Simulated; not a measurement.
Results of a calculation; reference values are marked as such.
Ionisation of U, [Rn] 5f3 6d1 7s2, to U+, [Rn] 5f3 7s2, under several functionals. Dirac Kohn-Sham, spin-unpolarised, spherical densities, finite nucleus; open shells fill j = l - 1/2 first; a radial shooting solver on a logarithmic mesh with Libxc functionals.

functional                                      E(U) (hartree)  Exc (hartree)  IE (eV)  -e(HOMO) (eV)  <r> HOMO (bohr)  IE error (eV)
HCTH/407                                           -28079.3918      -493.3130    5.737          2.594            3.183         -0.457
exchange-only LDA                                  -28041.1299      -454.4009    4.805          1.739            3.290         -1.389
LDA (Slater exchange, Perdew-Wang correlation)     -28050.8898      -464.2605    5.852          2.677            3.175         -0.342
SOGGA                                              -28057.3094      -470.7286    5.616          2.470            3.185         -0.578
BP86                                               -28067.7384      -481.2467    5.810          2.654            3.185         -0.384

NIST Atomic Spectra Database: 6.194 eV (measured). Closest: LDA (Slater exchange, Perdew-Wang correlation). The Delta-SCF values span 1.05 eV, the total energies 38.26 hartree. The highest occupied level is 6d3/2. Spin polarisation and multiplet splitting are left out, so open shells lie too high by an amount that depends on their filling.

Beside tabulated values, note that spin-unpolarised runs miss the spin-polarisation part of the exchange energy of open shells.

Timing: 10 timed runs behind this needed 0.26 to 0.29 s of wall time each (median 0.27 s), on one thread (processor not recorded).
